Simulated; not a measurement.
The numbers below are computed, except where a source is named.
All-electron atom: the roentgenium ion Rg7+ in [Xe] 4f14 5d10 5f14 6s1 6p6 6d5 (not the ground configuration).

Code: a radial shooting solver on a logarithmic mesh with Libxc functionals. Model: scalar-relativistic Kohn-Sham, PBEsol, spin-polarised, spherical densities, finite nucleus; open shells are filled with parallel spins first (spin-orbit coupling, left out, can overturn this in heavy ions); Fermi nuclear charge, rms radius 6.05 fm (estimated from 0.836 A^(1/3) + 0.57 fm).

Energy parts (eV):
part                       energy
total                 -1245048.86
kinetic                1634352.73
electron-nucleus      -3296186.58
Hartree                 434670.75
exchange-correlation    -17885.76

Orbitals (lengths in bohr, moments of r in powers of bohr; r(90%) holds 90 % of the orbital's charge):
| orbital | occ. | eigenvalue (eV) | <r^2> | r(90%) | <r^4> |
|---|---|---|---|---|---|
| 1s up | 1 | -187526.3 | 0.0001453 | 0.0190 | 6.601e-08 |
| 1s down | 1 | -187526.1 | 0.0001453 | 0.0190 | 6.601e-08 |
| 2s up | 1 | -38079.01 | 0.002115 | 0.0663 | 8.086e-06 |
| 2s down | 1 | -38078.65 | 0.002115 | 0.0663 | 8.086e-06 |
| 2p up | 3 | -28832.53 | 0.002181 | 0.0692 | 9.645e-06 |
| 2p down | 3 | -28832.19 | 0.002181 | 0.0692 | 9.645e-06 |
| 3s up | 1 | -10247.50 | 0.01375 | 0.161 | 0.0002876 |
| 3s down | 1 | -10247.29 | 0.01375 | 0.161 | 0.0002876 |
| 3p up | 3 | -7777.278 | 0.01640 | 0.178 | 0.0004214 |
| 3p down | 3 | -7777.072 | 0.01640 | 0.178 | 0.0004214 |
| 3d up | 5 | -6245.871 | 0.01400 | 0.169 | 0.0003394 |
| 3d down | 5 | -6245.589 | 0.01400 | 0.169 | 0.0003394 |
| 4s up | 1 | -2977.576 | 0.06146 | 0.333 | 0.005380 |
| 4s down | 1 | -2977.226 | 0.06146 | 0.333 | 0.005380 |
| 4p up | 3 | -2177.910 | 0.07748 | 0.376 | 0.008664 |
| 4p down | 3 | -2177.564 | 0.07747 | 0.376 | 0.008661 |
| 4d up | 5 | -1595.205 | 0.08358 | 0.397 | 0.01055 |
| 4d down | 5 | -1594.810 | 0.08356 | 0.397 | 0.01054 |
| 4f up | 7 | -1049.799 | 0.07577 | 0.390 | 0.009656 |
| 4f down | 7 | -1049.422 | 0.07575 | 0.390 | 0.009651 |
| 5s up | 1 | -835.0957 | 0.2378 | 0.648 | 0.07836 |
| 5s down | 1 | -834.3666 | 0.2378 | 0.648 | 0.07833 |
| 5p up | 3 | -569.3891 | 0.3185 | 0.754 | 0.1425 |
| 5p down | 3 | -568.6754 | 0.3182 | 0.753 | 0.1422 |
| 5d up | 5 | -358.1539 | 0.4101 | 0.867 | 0.2460 |
| 5d down | 5 | -357.2886 | 0.4087 | 0.865 | 0.2437 |
| 5f up | 7 | -164.4536 | 0.6050 | 1.09 | 0.6024 |
| 5f down | 7 | -162.9793 | 0.5951 | 1.08 | 0.5789 |
| 6s up | 1 | -226.2051 | 0.9823 | 1.32 | 1.337 |
| 6s down | 0 | -223.2863 | 0.9702 | 1.31 | 1.304 |
| 6p up | 3 | -153.6589 | 1.469 | 1.62 | 3.020 |
| 6p down | 3 | -149.4357 | 1.452 | 1.61 | 2.962 |
| 6d up | 5 | -95.9225 | 2.362 | 2.07 | 7.996 |
| 6d down | 0 | -91.0783 | 2.384 | 2.09 | 8.238 |

The highest occupied level is 6d up at -95.922 eV. The configuration is held as typed, so some empty levels lie below it. The density falls to 0.001 e/bohr^3 at r = 2.94 bohr. The spin density at the nucleus is 13483 e/bohr^3 (1s 37, 2s -10, 3s 12, 4s 12, 5s 5, 6s 13427). Summed over all electrons, <r^2> = 39.20 bohr^2, which gives a Langevin (diamagnetic) susceptibility term of -31 x 10^-6 cm^3/mol. The electron density at the nucleus is 3.689e+07 e/bohr^3 (large components only). Spin moment in Bohr magnetons: 6.

The calculation behind this took 0.36 s of wall time on one thread (processor not recorded).
